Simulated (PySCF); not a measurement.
Cartesian coordinates (Å):
SMILES: C[SiH2]C[SiH3]
```xyz
14

C      1.7010     0.0932     1.1212
Si     1.0856     0.4235    -0.6206
C     -0.5180    -0.4940    -0.9757
Si    -1.9533    -0.0781     0.1585
H      1.8579    -0.9767     1.2854
H      0.9857     0.4449     1.8693
H      2.6517     0.6026     1.3000
H      2.1225     0.0050    -1.5995
H      0.8546     1.8794    -0.8028
H     -0.3298    -1.5731    -0.9226
H     -0.8187    -0.2783    -2.0079
H     -1.6473    -0.4843     1.5521
H     -2.2123     1.3824     0.1479
H     -3.1929    -0.7761    -0.2633
```
Charge 0, multiplicity 1.

### Question
Estimate the LUMO, dipole moment and S1 oscillator strength that PySCF with PBE-D3(BJ)/def2-TZVP // TPSSh-D3(BJ)/def2-TZVP returns for this input.

### Answer

```yaml
LUMO: -0.26 eV
dipole_moment: 0.74 D
S1 oscillator strength: 0.050
```
